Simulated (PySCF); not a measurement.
A side-by-side comparison of computed properties.

First species: C5H5ClOSSi.
Z-matrix (Å and degrees, GFN2-xTB geometry), rows numbered from 1:
```
O 
C   1  1.1909
Cl  2  1.7853  1  119.27
C   2  1.4323  1  128.62  3   179.99
C   4  1.3783  2  130.67  1  -179.97
C   5  1.3964  4  112.47  2  -179.98
C   6  1.3744  5  113.98  4    -0.02
Si  7  1.8853  6  128.36  5  -179.98
S   7  1.7202  6  110.91  5     0.01
H   5  1.0746  4  122.99  2     0.00
H   6  1.0756  5  123.51  4   179.99
H   8  1.4619  7  108.08  6  -120.06
H   8  1.4622  7  106.44  6    -0.13
H   8  1.4619  7  108.09  6   119.78
```

Second species: C₅H₆FNSi.
SMILES: `N#CC[C@]1(F)C=C[SiH2]1`

Levels: wB97X-D/def2-SVPD for dipole moment, HOMO energy, LUMO energy, HOMO–LUMO gap, static isotropic polarisability and electronic spatial extent ⟨r²⟩ about the centre of nuclear charge; TDDFT wB97X-D/def2-SVPD for lowest singlet excitation; TDA wB97X-D/def2-SVPD for lowest triplet excitation (Tamm–Dancoff); GFN2-xTB for rotational constant A and rotational constant C. Geometries: GFN2-xTB. Each structure is a single optimised conformer of the isolated species, non-relativistic unless stated; the electronic structure was computed with PySCF and density fitting.

Dipoles, sizes and rotational constants follow the conformer. The torsions of the flexible species, by atom-mapped SMILES:
- `[O:1]=[C:2]([Cl:3])[c:4]1[cH:5][cH:6][c:7]([SiH3:8])[s:9]1`: O1–C2–C4–C5 180°
- `[N:1]#[C:2][CH2:3][C@:4]1([F:5])[CH:6]=[CH:7][SiH2:8]1`: C2–C3–C4–F5 -179°

Values for the first species:

```
Dipole moment                                                     : 4.54 D
HOMO energy                                                       : -9.51 eV
LUMO energy                                                       : -0.97 eV
HOMO–LUMO gap                                                     : 8.54 eV
Lowest singlet excitation                                         : 4.62 eV
Lowest triplet excitation (Tamm–Dancoff)                          : 3.13 eV
Static isotropic polarisability                                   : 123.4 au
Electronic spatial extent ⟨r²⟩ about the centre of nuclear charge : 2371 bohr²
Rotational constant A                                             : 3.028 GHz
Rotational constant C                                             : 0.431 GHz
```

Estimate the same properties for the second species, and the change in each.

```tsv
property	first	second	second less first
dipole moment	4.54 D	1.92 D	-2.62 D
HOMO energy	-9.51 eV	-10.13 eV	-0.62 eV
LUMO energy	-0.97 eV	0.89 eV	+1.86 eV
HOMO–LUMO gap	8.54 eV	11.02 eV	+2.48 eV
lowest singlet excitation	4.62 eV	6.16 eV	+1.54 eV
lowest triplet excitation (Tamm–Dancoff)	3.13 eV	4.53 eV	+1.40 eV
static isotropic polarisability	123.4 au	82.6 au	-40.8 au
electronic spatial extent ⟨r²⟩ about the centre of nuclear charge	2371 bohr²	1025 bohr²	-1346 bohr²
rotational constant A	3.028 GHz	2.294 GHz	-0.734 GHz
rotational constant C	0.431 GHz	1.265 GHz	+0.834 GHz
```

On the first: S1 lies 3.92 eV below the HOMO–LUMO gap; its leading configuration is HOMO−2→LUMO, weight 0.86. The 8 singlets span 4.62 to 6.62 eV, and their oscillator strengths add up to 0.46.

On the second: No computed singlet falls in the visible range (750 to 380 nm, 1.65 to 3.26 eV); S1 lies 2.90 eV above its blue end. S1 lies 4.86 eV below the HOMO–LUMO gap; its leading configuration is HOMO→LUMO, weight 0.83.

Of two timed runs behind this (TDDFT wB97X-D/def2-SVPD; inputs of 14 atoms), the shorter took 61 s of wall time and the longer 89 s, on one thread of Arm Neoverse N1 or Arm Neoverse V1. The hosts were shared, so the times are rough.
